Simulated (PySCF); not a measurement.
RuCp(CO)2Me, C8H8O2Ru (singlet state).
Cartesian coordinates in Å at the PBE0-D3(BJ)/def2-SVP level; atoms count from 1:
```
atom  x, y, z in Å
Ru1    0.0700    0.2680   -0.4488
C2     1.2830    0.9050    1.3571
C3     1.1769   -0.5279    1.3614
C4    -0.1967   -0.8581    1.5080
C5    -0.9470    0.3470    1.5714
C6    -0.0207    1.4416    1.4859
H7     2.2074    1.4755    1.2826
H8     2.0054   -1.2312    1.3005
H9    -0.6111   -1.8646    1.5334
H10   -2.0254    0.4253    1.6963
H11   -0.2774    2.4991    1.5244
C12    1.3733    0.2565   -1.7571
O13    2.2001    0.2476   -2.5550
C14   -1.0253    1.3077   -1.5110
O15   -1.7170    1.9644   -2.1519
C16   -0.7728   -1.4274   -1.4103
H17   -1.7812   -1.5991   -1.0046
H18   -0.1460   -2.3063   -1.1962
H19   -0.8582   -1.3296   -2.5015
```

Theory: TDDFT PBE0/def2-SVPD, vertical, gas phase, core orbitals frozen in the response, def2 core potentials past Kr in PySCF. Spin–orbit coupling is left out.

Frontier orbitals with the atoms that hold most of them (Löwdin shares over 4%, at most four atoms; ? is withheld):

| orbital | ε (eV) | atoms |
| --- | --- | --- |
| HOMO-3 | -8.24 | Ru1 50%, C16 17%, O13 5%, O15 5% |
| HOMO-2 | -7.68 | Ru1 51%, C16 11%, C4 6% |
| HOMO-1 | -6.90 | Ru1 54%, C5 8%, C3 7%, C16 6% |
| HOMO | -6.79 | ? |
| LUMO | ? | ? |
| LUMO+1 | -0.37 | Ru1 41%, C4 10%, C16 6%, C12 6% |
| LUMO+2 | 0.05 | C14 13%, C12 12%, Ru1 11%, O15 10% |

Give the leading atoms of the LUMO.

Ru1 (bonded to 8 C) 27%; C12 (bonded to O and Ru) 15%; C14 (bonded to O and Ru) 15%; O13 (bonded to C) 10%. By element: carbon 30% or more, ruthenium 27%, oxygen 10% or more.

Which atoms hold the HOMO, and with what shares?

Ru1 (bonded to 8 C) 37%; C2 (bonded to 2 C, Ru and H) 8%; C6 (bonded to 2 C, Ru and H) 8%; C16 (bonded to Ru and 3 H) 7%. By element: ruthenium 37%, carbon 24% or more.

What is the LUMO energy, and the HOMO–LUMO gap?

ε(LUMO) = -0.76 eV; the gap is 6.03 eV (0.2215 hartree).

How does S1 compare with the orbital gap of 6.03 eV?

S1 is at 4.35 eV (f = 0.0001), 1.68 eV below the gap, made of HOMO→LUMO (83%), HOMO-1→LUMO+1 (10%). Without the coupling terms of the response equations the lowest excitation would equal the gap.

One configuration dominates each of S1, S2, S3 and S4. Which, and how do the shares of the two leading atoms of either orbital change from the occupied to the empty one?

- S1 (4.35 eV, f 0.0001), HOMO→LUMO (83%): Ru1 37% → 27%, C2 8% → at most 10%, C12 at most 8% → 15%; the Löwdin share of ruthenium is 37% in HOMO and 27% in LUMO
- S2 (4.42 eV, f 0.0054), HOMO-1→LUMO (89%): Ru1 54% → 27%, C5 8% → at most 10%, C12 at most 6% → 15%; the Löwdin share of ruthenium is 54% in HOMO-1 and 27% in LUMO
- S3 (4.69 eV, f 0.0024), HOMO-1→LUMO+1 (81%): Ru1 54% → 41%, C5 8% → at most 6%, C4 at most 6% → 10%; the Löwdin share of ruthenium is 54% in HOMO-1 and 41% in LUMO+1
- S4 (4.77 eV, f 0.027), HOMO→LUMO+1 (70%): Ru1 37% → 41%, C2 8% → at most 6%, C4 at most 8% → 10%; the Löwdin share of ruthenium is 37% in HOMO and 41% in LUMO+1

Löwdin shares depend on the basis, the more so with diffuse functions.

Time: 1.8 min of wall time (with the writing of density and orbital grids); peak memory 1.5 GiB. Hardware: one thread of an Intel Xeon 6975P-C, no GPU, shared host with 192 logical CPUs at a one-minute load of 86.
